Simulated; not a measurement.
Program: an electronic-structure code.

Input:

```yaml
crystal:
  lattice:
    - [6.073178, 0.0, 0.0]
    - [0.0, 6.073178, 0.0]
    - [0.0, 0.0, 6.073178]
  atoms:
    - { symbol: O, position: [0.15269899, 0.65427128, 0.01000672] }
    - { symbol: H, position: [0.08793603, 0.68643557, -0.13718785] }
    - { symbol: H, position: [0.09082167, 0.50453552, 0.03901281] }
    - { symbol: O, position: [-0.02587479, 0.8096933, 0.61897213] }
    - { symbol: H, position: [0.09869339, 0.89022173, 0.56211995] }
    - { symbol: H, position: [-0.03086248, 0.66368514, 0.54763752] }
    - { symbol: O, position: [0.55382369, 0.5865526, 0.42806106] }
    - { symbol: H, position: [0.62252626, 0.7236667, 0.48552459] }
    - { symbol: H, position: [0.39957993, 0.62847152, 0.40042879] }
    - { symbol: O, position: [-0.0517183, 0.35882068, 0.47224796] }
    - { symbol: H, position: [-0.17650036, 0.35720965, 0.37653954] }
    - { symbol: H, position: [0.04626573, 0.25025384, 0.41920933] }
    - { symbol: O, position: [0.71053092, 0.35503177, 0.89402376] }
    - { symbol: H, position: [0.77504934, 0.3269618, 0.75021376] }
    - { symbol: H, position: [0.67063156, 0.21562261, 0.96153954] }
    - { symbol: O, position: [0.3267612, 0.0786335, 0.42894171] }
    - { symbol: H, position: [0.40984227, 0.07336701, 0.28751541] }
    - { symbol: H, position: [0.40453666, 0.18868914, 0.51836846] }
    - { symbol: Ag, position: [0.62426741, 0.68066405, 0.99354347] }
    - { symbol: F, position: [0.58838586, 0.02205146, 1.10697782] }
basis:
  ecutwfc: 420.0
kpoints:
  mp_grid: { grid: [1, 1, 1] }
hamiltonian:
  xc: pbe
scf:
  occupations: { method: fermi_dirac, width: 0.05 }
  lower_state_search: "off"
  max_iter: 69
md:
  timestep: 0.5
  n_steps: 25
  ensemble: nvt_langevin
  initial_velocities: zero
  seed: 662652
```

Launched with:

```bash
$ dft run input.yaml --threads 1 --pin off --max-ram 3072MiB --backend cpu --events-out ev --progress --plain --runs-dir out
```

Task: What does the program answer?

Result: The program refused the input.

```
Error: invalid value for `md.temperature`: is required — the nvt_* ensembles, npt_langevin and the maxwell_boltzmann velocity draw need a target temperature in K
```

Timing: the PBE dynamics run behind this (20 atoms in its input) lasted 0.04 s of wall time on one thread of AMD EPYC 7R13 (Zen 3). The host was shared with other jobs. The program was a development build.
